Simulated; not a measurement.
Values are calculated unless marked as measured or tabulated.
Pu2+, configuration [Rn] 5f6. Level of theory: scalar-relativistic Kohn-Sham, PBE, spin-unpolarised, spherical densities, finite nucleus; Fermi nuclear charge, rms radius 5.8948 fm (a radial shooting solver on a logarithmic mesh with Libxc functionals).

Local quantities along the radius. ELF = 1/(1 + alpha^2) is the electron localisation function; alpha = (tau - tau_W)/tau_unif compares the Pauli kinetic energy density with that of the uniform gas; -r V(r) is the screened charge that the Kohn-Sham potential presents (atomic units). tau is taken from the large components.

| r (bohr) | ELF | alpha | -r V(r) |
|---|---|---|---|
| 0.001284 | 0.999 | 0.02362 | 93.18 |
| 0.001494 | 0.999 | 0.02593 | 93.03 |
| 0.001726 | 0.999 | 0.02864 | 92.87 |
| 0.001993 | 0.999 | 0.03203 | 92.69 |
| 0.00232 | 0.999 | 0.03660 | 92.47 |
| 0.00268 | 0.998 | 0.04219 | 92.22 |
| 0.003119 | 0.998 | 0.04998 | 91.92 |
| 0.003603 | 0.996 | 0.05990 | 91.60 |
| 0.004161 | 0.995 | 0.07341 | 91.24 |
| 0.004844 | 0.991 | 0.09348 | 90.80 |
| 0.005594 | 0.986 | 0.1209 | 90.32 |
| 0.00646 | 0.975 | 0.1608 | 89.78 |
| 0.007521 | 0.952 | 0.2246 | 89.14 |
| 0.008686 | 0.909 | 0.3169 | 88.44 |
| 0.01011 | 0.822 | 0.4655 | 87.62 |
| 0.01168 | 0.689 | 0.6716 | 86.74 |
| 0.01349 | 0.530 | 0.9412 | 85.75 |
| 0.0157 | 0.395 | 1.236 | 84.58 |
| 0.01813 | 0.338 | 1.400 | 83.34 |
| 0.02111 | 0.359 | 1.337 | 81.90 |
| 0.02438 | 0.449 | 1.107 | 80.40 |
| 0.02815 | 0.577 | 0.8554 | 78.74 |
| 0.03278 | 0.691 | 0.6687 | 76.80 |
| 0.03785 | 0.742 | 0.5895 | 74.78 |
| 0.04371 | 0.729 | 0.6092 | 72.58 |
| 0.05089 | 0.635 | 0.7579 | 70.04 |
| 0.05877 | 0.484 | 1.033 | 67.44 |
| 0.06842 | 0.363 | 1.325 | 64.48 |
| 0.07902 | 0.371 | 1.303 | 61.51 |
| 0.09126 | 0.496 | 1.009 | 58.41 |
| 0.1062 | 0.647 | 0.7378 | 54.95 |
| 0.1227 | 0.705 | 0.6472 | 51.52 |
| 0.1417 | 0.642 | 0.7460 | 47.96 |
| 0.165 | 0.445 | 1.116 | 44.10 |
| 0.1905 | 0.311 | 1.488 | 40.37 |
| 0.2218 | 0.392 | 1.246 | 36.49 |
| 0.2561 | 0.594 | 0.8276 | 32.86 |
| 0.2958 | 0.708 | 0.6424 | 29.31 |
| 0.3444 | 0.688 | 0.6727 | 25.75 |
| 0.3977 | 0.537 | 0.9278 | 22.60 |
| 0.463 | 0.337 | 1.403 | 19.54 |
| 0.5347 | 0.329 | 1.427 | 16.91 |
| 0.6175 | 0.511 | 0.9786 | 14.55 |
| 0.7189 | 0.640 | 0.7506 | 12.25 |
| 0.8302 | 0.599 | 0.8174 | 10.26 |
| 0.9588 | 0.476 | 1.048 | 8.513 |
| 1.116 | 0.391 | 1.249 | 6.971 |
| 1.289 | 0.420 | 1.175 | 5.806 |
| 1.501 | 0.517 | 0.9659 | 4.842 |
| 1.733 | 0.571 | 0.8670 | 4.134 |
| 2.002 | 0.536 | 0.9311 | 3.590 |
| 2.33 | 0.396 | 1.236 | 3.154 |
| 2.691 | 0.210 | 1.938 | 2.848 |
| 3.108 | 0.073 | 3.571 | 2.655 |
| 3.618 | 0.016 | 7.931 | 2.541 |
| 4.178 | 0.003 | 18.78 | 2.442 |
| 4.864 | 0.000 | 49.36 | 2.324 |
| 5.618 | 0.000 | 126.4 | 2.220 |

On this mesh the ELF has minima near r = 0.018, 0.068, 0.19, 0.53, 1.1 bohr, which separate the shells, and maxima near 0.038 (0.74), 0.12 (0.70), 0.30 (0.71), 0.72 (0.64), 1.7 (0.57).

Self-consistent cycle (total energy in hartree, residual of the potential): 1: -29531.41687, 2e+01; 2: -29546.95639, 1e+01; 3: -29548.86341, 1e+00; 4: -29548.30855, 9e-01; 5: -29548.45047, 4e-01; 6: -29548.49120, 9e-02; 7: -29548.49420, 2e-03; 8: -29548.49425, 5e-03; 9: -29548.49429, 4e-04; 10: -29548.49429, 2e-04; 11: -29548.49429, 4e-06; 12: -29548.49429, 4e-06; 13: -29548.49429, 5e-08; 14: -29548.49429, 6e-09.

The run behind this needed 0.23 s of wall time on one thread of Arm Neoverse N1. The host was shared with other jobs.
